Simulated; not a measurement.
Someone proposes this structure and relaxes it. SiCl2, start shape: linear; pre-relaxed with frozen-core MP2/def2-TZVP. The geometry shown is the pre-relaxed one.

```xyz
3

Si     0.0000     0.0000     0.0000
Cl     0.0000     0.0000     2.1791
Cl     0.0000     0.0000    -2.1791
```
Charge 0, spin multiplicity 1.

Calculation: frozen-core CCSD(T)/def2-TZVP, restricted.

After 3 energy evaluations the energy has fallen by 0.01 kcal/mol and the intended bonds are there, in a shape that is linear. The end point (D∞h): saddle of order 2, 234i, 234i cm⁻¹. The lowest imaginary mode moves mainly Si1. The symmetry of the start probably held the run here.
Followed downhill from there, the structure relaxes by a further 43.9 kcal/mol and now the bonds are those of the previous point, in a shape that is bent, 102° (now against before: Cl–Si 2.08 against 2.19 Å; sorted bond angles differing by up to 78°). The end point (C2v): minimum.

Final geometry:
```xyz
3

Si     0.0000     0.8881     0.0000
Cl     0.0000    -0.4233     1.6150
Cl     0.0000    -0.4233    -1.6150
```

The log notes that the restricted HF determinant, a minimum among restricted ones, is lowered by spin polarisation, as is common in HF with low-lying triplets, stretched bonds or diradicals. Bonds are judged by distance (1.2 times the sum of covalent radii, 1.32 for bridging hydrogen, 1.5 where pieces are held stiffly; atoms across a flat four-ring of two O, N, S or halogen bridges, and doubly bridged s-block atoms, are not joined).
